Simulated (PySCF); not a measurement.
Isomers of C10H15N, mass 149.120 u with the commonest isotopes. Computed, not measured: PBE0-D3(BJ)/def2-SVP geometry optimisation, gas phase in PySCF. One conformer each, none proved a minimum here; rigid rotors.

**Question.** Order these by rotational constant B, largest first.
A. `[CH3:1][CH2:2][N:3]([CH2:4][CH3:5])[c:6]1[cH:7][cH:8][cH:9][cH:10][cH:11]1` with C1–C2–N3–C4 91°, C2–N3–C4–C5 93°, C2–N3–C6–C7 5°
B. `[CH3:1][CH2:2][N:3]([CH3:4])[c:5]1[cH:6][cH:7][c:8]([CH3:9])[cH:10][cH:11]1` with C1–C2–N3–C4 88°, C2–N3–C5–C6 -3°
C. `Cc1cccc(C)c1N(C)C`

**Answer.** C (1096 MHz), A (826.0 MHz), B (636.2 MHz).

**Question.** Order these by dipole moment, smallest first.
A. `[CH3:1][CH2:2][N:3]([CH3:4])[c:5]1[cH:6][cH:7][c:8]([CH3:9])[cH:10][cH:11]1` with C1–C2–N3–C4 88°, C2–N3–C5–C6 -3°
B. `[CH3:1][CH2:2][N:3]([CH2:4][CH3:5])[c:6]1[cH:7][cH:8][cH:9][cH:10][cH:11]1` with C1–C2–N3–C4 91°, C2–N3–C4–C5 93°, C2–N3–C6–C7 5°
C. `c1(c(C)cccc1C)N(C)C`
D. `[CH2:1]=[CH:2][C:3]1=[CH:4][CH2:5][CH2:6][CH2:7][N:8]1[CH:9]1[CH2:10][CH2:11]1` with C1–C2–C3–C4 42°, C7–N8–C9–C10 -137°, C3–C4–C5–C6 12°, C4–C5–C6–C7 -42°, C5–C6–C7–N8 60°, C6–C7–N8–C9 159°

**Answer.** C (0.89 D), D (1.14 D), A (1.76 D), B (2.11 D).

**Question.** Order these by rotational constant A, largest first.
A. `[CH3:1][CH2:2][N:3]([CH3:4])[c:5]1[cH:6][cH:7][c:8]([CH3:9])[cH:10][cH:11]1` with C1–C2–N3–C4 88°, C2–N3–C5–C6 -3°
B. `[CH2:1]=[CH:2][C:3]1=[CH:4][CH2:5][CH2:6][CH2:7][N:8]1[CH:9]1[CH2:10][CH2:11]1` with C1–C2–C3–C4 42°, C7–N8–C9–C10 -137°, C3–C4–C5–C6 12°, C4–C5–C6–C7 -42°, C5–C6–C7–N8 60°, C6–C7–N8–C9 159°
C. `CC1=CC=CC(C)=C1N(C)C`
D. `[CH3:1][CH2:2][N:3]([CH2:4][CH3:5])[c:6]1[cH:7][cH:8][cH:9][cH:10][cH:11]1` with C1–C2–N3–C4 91°, C2–N3–C4–C5 93°, C2–N3–C6–C7 5°

**Answer.** A (2452 MHz), D (1668 MHz), C (1476 MHz), B (1380 MHz).

```csv
SMILES,point group,Ia (u·Å²),Ib (u·Å²),Ic (u·Å²),κ,μa (D),μb (D),μc (D)
CCN(CC)c1ccccc1,C2,302.99,611.83,849.38,-0.57,2.11,0.02,0.02
CCN(C)c1ccc(C)cc1,C1,206.13,794.35,950.66,-0.89,1.76,0.13,0.11
Cc1cccc(C)c1N(C)C,C1,342.36,461.11,710.40,0.01,0.87,0.15,0.12
C=CC1=CCCCN1C1CC1,C1,366.12,464.13,772.75,0.20,0.70,0.86,0.26
```

Cost: 4 timed runs behind this (PBE0-D3(BJ)/def2-SVP geometry optimisation; inputs of 26 atoms) took 2.2 to 6.4 min of wall time each, on 2 threads of various AMD EPYC and Intel Xeon processors. The hosts were shared with other jobs.
